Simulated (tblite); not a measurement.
A geometry optimisation, step by step.

Species: C₇H₁₃ClOSi.
Numbering: `[CH3:1][CH2:2][O:3][C@@H:4]1[CH:5]=[CH:6][C@@H:7]([Cl:8])[C@H:9]1[SiH3:10]` (hydrogens: H11, H12, H13 on C1; H14, H15 on C2; H16 on C4; H17 on C5; H18 on C6; H19 on C7; H20 on C9; H21, H22, H23 on Si10)

Computed with GFN2-xTB (tblite), gas phase: L-BFGS steps from a force-field or distance-geometry start until the largest atomic force falls under 0.01 eV/Å. 4 of its 111 geometries are shown.

Step 0: E = -869.0539 eV, largest atomic force 1.662 eV/Å
```
atom  x, y, z in Å  |  force x, y, z in eV/Å
C1      3.372    0.791    0.411   -0.116   0.208  -0.279
C2      1.958    0.669    0.968    0.335  -0.199   0.015
O3      1.137    0.083   -0.020   -0.502   0.604   0.227
C4     -0.212   -0.099    0.410    0.718  -0.907  -0.057
C5     -0.353   -1.469    1.043   -1.397  -0.477  -0.126
C6     -1.452   -2.098    0.590    1.114   0.188   0.656
C7     -2.208   -1.246   -0.384    0.943  -0.489   0.033
Cl8    -3.606   -0.572    0.496   -0.068   0.286  -0.170
C9     -1.130   -0.234   -0.806   -0.290  -0.157   0.028
Si10   -1.675    1.371   -1.576   -0.571   1.519  -0.357
H11     4.039    1.237    1.144   -0.056  -0.005   0.018
H12     3.356    1.414   -0.487    0.021  -0.067   0.162
H13     3.748   -0.185    0.129    0.015  -0.105   0.024
H14     1.985    0.028    1.867   -0.085   0.127  -0.030
H15     1.578    1.663    1.252   -0.052  -0.079  -0.013
H16    -0.531    0.681    1.128    0.145  -0.041  -0.309
H17     0.336   -1.867    1.770   -0.013   0.115  -0.087
H18    -1.770   -3.084    0.912   -0.055   0.306  -0.178
H19    -2.576   -1.828   -1.226   -0.322   0.120  -0.082
H20    -0.546   -0.712   -1.602    0.110  -0.265   0.287
H21    -0.515    2.110   -2.148   -0.275  -0.320   0.207
H22    -2.632    1.108   -2.680    0.231  -0.032   0.304
H23    -2.309    2.267   -0.567    0.172  -0.329  -0.272
```

Step 37: E = -869.2715 eV, largest atomic force 0.071 eV/Å
```
atom  x, y, z in Å  |  force x, y, z in eV/Å
C1      3.385    0.814    0.393    0.011   0.003  -0.013
C2      1.986    0.638    0.959    0.000  -0.009  -0.006
O3      1.165    0.071   -0.040   -0.014  -0.018  -0.007
C4     -0.162   -0.155    0.366   -0.012   0.022  -0.037
C5     -0.405   -1.454    1.098   -0.005   0.004   0.015
C6     -1.477   -2.076    0.635   -0.048   0.018   0.049
C7     -2.127   -1.294   -0.455    0.004   0.029  -0.031
Cl8    -3.573   -0.448    0.221    0.000  -0.056  -0.004
C9     -1.070   -0.278   -0.868   -0.010   0.010  -0.048
Si10   -1.730    1.391   -1.510   -0.004   0.016   0.001
H11     4.040    1.252    1.140   -0.010   0.015   0.029
H12     3.352    1.463   -0.477   -0.001  -0.007  -0.019
H13     3.784   -0.150    0.094    0.004  -0.017  -0.026
H14     2.015   -0.012    1.845    0.016   0.005   0.013
H15     1.569    1.612    1.263    0.010   0.012   0.032
H16    -0.490    0.676    1.016   -0.003   0.030   0.019
H17     0.232   -1.788    1.897    0.030  -0.013   0.023
H18    -1.903   -2.991    1.006   -0.001  -0.036   0.006
H19    -2.512   -1.897   -1.277   -0.027   0.003  -0.023
H20    -0.459   -0.754   -1.639    0.050   0.027  -0.006
H21    -0.613    2.123   -2.110    0.007  -0.036   0.024
H22    -2.737    1.117   -2.536   -0.004  -0.009   0.045
H23    -2.275    2.167   -0.396    0.007   0.009  -0.034
```

Step 73: E = -869.2796 eV, largest atomic force 0.016 eV/Å
```
atom  x, y, z in Å  |  force x, y, z in eV/Å
C1      3.383    0.807    0.363    0.003  -0.001   0.006
C2      2.008    0.600    0.977    0.004  -0.001  -0.003
O3      1.159    0.059   -0.012    0.010   0.000  -0.012
C4     -0.176   -0.129    0.388    0.007   0.003   0.001
C5     -0.445   -1.409    1.143   -0.003   0.005   0.003
C6     -1.488   -2.056    0.649    0.006  -0.003  -0.006
C7     -2.096   -1.313   -0.493   -0.012  -0.006   0.005
Cl8    -3.610   -0.520    0.089   -0.002   0.002  -0.004
C9     -1.057   -0.265   -0.865   -0.004  -0.001   0.000
Si10   -1.748    1.395   -1.496   -0.003   0.006  -0.003
H11     4.052    1.254    1.093    0.003   0.003   0.003
H12     3.305    1.461   -0.501   -0.002  -0.002   0.008
H13     3.791   -0.146    0.040   -0.007   0.002  -0.005
H14     2.077   -0.078    1.841    0.006   0.000  -0.001
H15     1.596    1.559    1.331    0.006  -0.003   0.003
H16    -0.491    0.725    1.016    0.003   0.003   0.006
H17     0.160   -1.716    1.978   -0.005   0.000   0.001
H18    -1.916   -2.972    1.018    0.001   0.002   0.002
H19    -2.413   -1.940   -1.327   -0.005   0.000   0.001
H20    -0.407   -0.705   -1.626   -0.002   0.003  -0.007
H21    -0.639    2.108   -2.134   -0.001  -0.002   0.005
H22    -2.798    1.121   -2.473    0.007  -0.006   0.000
H23    -2.251    2.186   -0.373   -0.008  -0.005  -0.005
```

Step 110: E = -869.2819 eV, largest atomic force 0.008 eV/Å
```
atom  x, y, z in Å  |  force x, y, z in eV/Å
C1      3.391    0.800    0.349    0.002  -0.001  -0.001
C2      2.033    0.544    0.983    0.004   0.003   0.000
O3      1.159    0.069   -0.018    0.005   0.001   0.002
C4     -0.178   -0.095    0.389    0.003   0.000   0.001
C5     -0.460   -1.353    1.175    0.000   0.000  -0.001
C6     -1.489   -2.021    0.677   -0.005  -0.004  -0.001
C7     -2.080   -1.319   -0.498   -0.002   0.000   0.000
Cl8    -3.637   -0.563    0.016    0.002   0.000   0.002
C9     -1.057   -0.251   -0.864    0.002   0.002   0.002
Si10   -1.779    1.393   -1.502   -0.001   0.000  -0.002
H11     4.081    1.192    1.091   -0.004  -0.003   0.002
H12     3.290    1.518   -0.461   -0.002   0.001   0.003
H13     3.788   -0.125   -0.058   -0.001  -0.001  -0.003
H14     2.128   -0.192    1.795    0.002   0.004  -0.003
H15     1.630    1.475    1.415   -0.001   0.000   0.000
H16    -0.480    0.778    0.998   -0.001  -0.001  -0.001
H17     0.126   -1.635    2.031   -0.003   0.007  -0.001
H18    -1.917   -2.928    1.067   -0.001  -0.006  -0.002
H19    -2.352   -1.975   -1.326    0.001  -0.001   0.001
H20    -0.398   -0.676   -1.625   -0.001   0.000   0.001
H21    -0.667    2.155   -2.073    0.000  -0.001   0.002
H22    -2.765    1.087   -2.536   -0.002   0.000  -0.002
H23    -2.370    2.150   -0.400    0.004  -0.001   0.000
```

Task: Summarise the path.

Result: The energy falls by 0.2280 eV from step 0 to step 110; nine tenths of that is first reached at step 23. It falls at every step. The largest force goes from 1.662 to 0.008 eV/Å. Among the bonds C9–Si10 changes most, from 1.861 to 1.905 Å; the atoms move by 0.215 Å rms after alignment.

Task: Follow the three bonds and two angles with the largest change from start to end.

Result: 
| step | E above end (eV) | largest force (eV/Å) | C9–Si10 (Å) | Si10–H23 (Å) | Si10–H21 (Å) | O3–C4–C5 (°) | Si10–C9–H20 (°) |
| --- | --- | --- | --- | --- | --- | --- | --- |
| 0 | 0.2280 | 1.662 | 1.861 | 1.491 | 1.489 | 109.2 | 103.4 |
| 5 | 0.0623 | 0.195 | 1.906 | 1.457 | 1.463 | 113.6 | 106.1 |
| 10 | 0.0394 | 0.150 | 1.910 | 1.464 | 1.466 | 114.7 | 107.6 |
| 14 | 0.0302 | 0.095 | 1.900 | 1.459 | 1.459 | 115.3 | 108.3 |
| 19 | 0.0253 | 0.060 | 1.906 | 1.462 | 1.465 | 115.4 | 108.2 |
| 24 | 0.0209 | 0.086 | 1.901 | 1.458 | 1.462 | 115.2 | 108.8 |
| 29 | 0.0171 | 0.062 | 1.903 | 1.462 | 1.463 | 115.3 | 109.6 |
| 33 | 0.0143 | 0.079 | 1.905 | 1.461 | 1.462 | 115.2 | 110.4 |
| 38 | 0.0095 | 0.063 | 1.905 | 1.462 | 1.464 | 115.4 | 109.5 |
| 43 | 0.0070 | 0.045 | 1.907 | 1.461 | 1.463 | 115.5 | 109.4 |
| 48 | 0.0056 | 0.030 | 1.905 | 1.462 | 1.464 | 115.2 | 109.7 |
| 53 | 0.0048 | 0.035 | 1.905 | 1.462 | 1.463 | 115.3 | 109.7 |
| 57 | 0.0040 | 0.042 | 1.904 | 1.462 | 1.464 | 115.3 | 109.5 |
| 62 | 0.0029 | 0.030 | 1.906 | 1.462 | 1.463 | 115.2 | 109.4 |
| 67 | 0.0025 | 0.012 | 1.905 | 1.462 | 1.464 | 115.2 | 109.5 |
| 72 | 0.0023 | 0.018 | 1.906 | 1.462 | 1.464 | 115.2 | 109.6 |
| 77 | 0.0021 | 0.026 | 1.905 | 1.461 | 1.464 | 115.2 | 109.6 |
| 81 | 0.0016 | 0.022 | 1.905 | 1.462 | 1.464 | 115.2 | 109.5 |
| 86 | 0.0012 | 0.026 | 1.905 | 1.461 | 1.463 | 115.2 | 109.4 |
| 91 | 0.0008 | 0.016 | 1.905 | 1.462 | 1.464 | 115.0 | 109.3 |
| 96 | 0.0006 | 0.018 | 1.906 | 1.461 | 1.463 | 115.0 | 109.3 |
| 100 | 0.0004 | 0.014 | 1.906 | 1.461 | 1.464 | 115.0 | 109.4 |
| 105 | 0.0002 | 0.013 | 1.906 | 1.462 | 1.464 | 115.2 | 109.4 |
| 110 | 0.0000 | 0.008 | 1.905 | 1.462 | 1.464 | 115.2 | 109.3 |

What follows is the cost of the whole relaxation. On one thread, Arm Neoverse V2 (aarch64), no GPU, on a shared host, this took 1.1 s of wall time.
